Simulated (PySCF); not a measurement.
## Diatomics of Mg with the halogens

HF with double-zeta basis sets in PySCF, for the lowest determinant that a PBE0 search found; no spin–orbit coupling. De refers to high-spin ground-configuration atoms. A positive dipole means M(−)Mg(+).

| M | basis | reference | state (unpaired electrons) | Re (Å) | ωe (cm⁻¹) | De (eV) | μ (D) |
| --- | --- | --- | --- | --- | --- | --- | --- |
| F | x2c-SVPall | UHF | doublet (σ ↑) | 1.756 | 750 | 3.40 | 3.23 |
| Cl | def2-SVP | UHF | doublet (σ ↑) | 2.235 | 474 | 2.92 | 3.43 |
| Br | cc-pVDZ/cc-pVDZ-PP | UHF | doublet (σ ↑) | 2.384 | 371 | 2.43 | 3.67 |
| I | def2-SVP | UHF | doublet (σ ↑) | 2.626 | 309 | 1.95 | 3.66 |
| At | def2-SVP | UHF | doublet (σ ↑) | 2.714 | 285 | 1.68 | 3.42 |

The shortest bond is that of MgF (1.756 Å), the longest that of MgAt (2.714 Å). MgF is bound most strongly (3.40 eV) and MgAt least (1.68 eV).

The rows differ in basis set, which adds steps of its own.

Down a group the atoms grow and get heavier, so bonds lengthen and wavenumbers fall; this series shows no clear exception.

These are scalar-relativistic numbers at best; spin–orbit coupling would shift them, the dissociation energy most. Hartree–Fock leaves out correlation, which carries a large part of most bond energies and some tenths to 1 eV of ionisation energies. States were picked by a PBE0 search and need not be the measured ground states.
